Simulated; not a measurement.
Cd II, 47 electrons, occupied as [Kr] 4d10 5s1.

Method: Dirac Kohn-Sham, LDA (Slater exchange, Perdew-Zunger correlation), spin-unpolarised, spherical densities, point nucleus; computed with a radial shooting solver on a logarithmic mesh with Libxc functionals.

Energy parts (eV):
| part | energy |
|---|---|
| total | -152128.925 |
| kinetic | 159486.476 |
| electron-nucleus | -368827.444 |
| Hartree | 61275.899 |
| exchange-correlation | -4063.856 |

Orbitals (lengths in bohr, moments of r in powers of bohr; <r^-3> diverges for s and p1/2; r(max) is where P^2 peaks):
| orbital | occ. | eigenvalue (eV) | <r^2> | <r^-3> | r(max) | <r^4> |
|---|---|---|---|---|---|---|
| 1s1/2 | 2 | -26486.21 | 0.001252 | - | 0.01970 | 4.077e-06 |
| 2s1/2 | 2 | -3939.580 | 0.02041 | - | 0.1115 | 0.0007184 |
| 2p1/2 | 2 | -3670.290 | 0.01521 | - | 0.08598 | 0.0004656 |
| 2p3/2 | 4 | -3478.110 | 0.01653 | 3747 | 0.09033 | 0.0005400 |
| 3s1/2 | 2 | -741.0166 | 0.1473 | - | 0.3245 | 0.03325 |
| 3p1/2 | 2 | -632.9586 | 0.1424 | - | 0.3106 | 0.03265 |
| 3p3/2 | 4 | -598.6384 | 0.1513 | 680.8 | 0.3207 | 0.03674 |
| 3d3/2 | 4 | -406.6566 | 0.1320 | 105.5 | 0.2638 | 0.03255 |
| 3d5/2 | 6 | -399.6749 | 0.1347 | 99.05 | 0.2667 | 0.03379 |
| 4s1/2 | 2 | -114.6881 | 0.8758 | - | 0.7948 | 1.157 |
| 4p1/2 | 2 | -79.9478 | 1.010 | - | 0.8275 | 1.612 |
| 4p3/2 | 4 | -74.0500 | 1.080 | 116.8 | 0.8528 | 1.849 |
| 4d3/2 | 4 | -21.1699 | 1.934 | 11.07 | 0.9745 | 7.499 |
| 4d5/2 | 6 | -20.4591 | 1.995 | 10.23 | 0.9856 | 8.020 |
| 5s1/2 | 1 | -13.4566 | 7.808 | - | 2.227 | 95.96 |
| 5p1/2 | 0 | -7.8655 | 12.43 | - | 2.735 | 252.7 |
| 5p3/2 | 0 | -7.5054 | 13.27 | 7.137 | 2.836 | 286.9 |
| 6s1/2 | 0 | -3.3102 | 52.73 | - | 6.143 | 4146 |

The highest occupied level is 5s1/2 at -13.457 eV. The density falls to 0.001 e/bohr^3 at r = 3.85 bohr.

The run behind this took 0.13 s of wall time on one thread (processor not recorded).
